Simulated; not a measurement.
Consider the formal exchange of groups at a C–Si bond: `C[Si](Cl)(Cl)I` + `CO/C=C/F` → `CO/C(C)=C\F` + `Cl[SiH](Cl)I`.

Calculated with an electronic-structure code (gas phase, PBE0-D4/def2-TZVP geometries, no zero-point term in ΔE). CCSD(T)/CBS is the MP2 limit (def2-TZVPP, def2-QZVPP) plus CCSD(T) − MP2 in def2-TZVPP, frozen cores. Double bonds are as drawn, so ΔE can hold a change between cis and trans. Functionals use def2-TZVPP. Elements past krypton have def2 core potentials. For I outer-core shells are correlated without core-valence functions, which leaves a few kJ/mol of doubt a bond. Each species was taken in one conformer, which may not be the lowest.

```tsv
species	PBE-D4 energy (Eh)
`C[Si](Cl)(Cl)I`	-1547.15053
`CO/C=C/F`	-292.14084
`CO/C(C)=C\F`	-331.42112
`Cl[SiH](Cl)I`	-1507.85392
```

Problem. Work out ΔE.

Solution. ΔE = (-331.42112) + (-1507.85392) − (-1547.15053) − (-292.14084) = 0.01633 Eh = +10.2 kcal/mol. CCSD(T)/CBS gives +10.0 kcal/mol.

Largest T1 diagnostic among the species: 0.012.

The D4 term adds +0.9 kcal/mol with B3LYP and +0.5 kcal/mol with PBE0; it sums over pairs of atoms, weighted by their polarisabilities, and B3LYP, whose exchange is more repulsive, gets the larger term. In def2-TZVPP, CCSD(T) changes the Hartree–Fock value by +1.8 kcal/mol (the triples alone add +0.2 kcal/mol) and MP2 changes it by +2.6 kcal/mol.

B3LYP here is the variant with VWN-RPA as its local correlation; programs differ in this.

Wall times of runs on species here (5 to 13 atoms): PBE-D4/def2-TZVPP single point (4 runs), 1.6 to 3.2 s each; MP2/def2-QZVPP single point (4 runs), 13 to 31 s each; PBE0-D4/def2-TZVP relaxation (4 runs), 13 to 31 s each; CCSD(T)/def2-TZVPP single point (4 runs), 32 s to 4 min each. They ran on 2 to 4 threads of various Arm Neoverse and Intel Xeon processors (where recorded). Some hosts were shared, and the program was a development build.
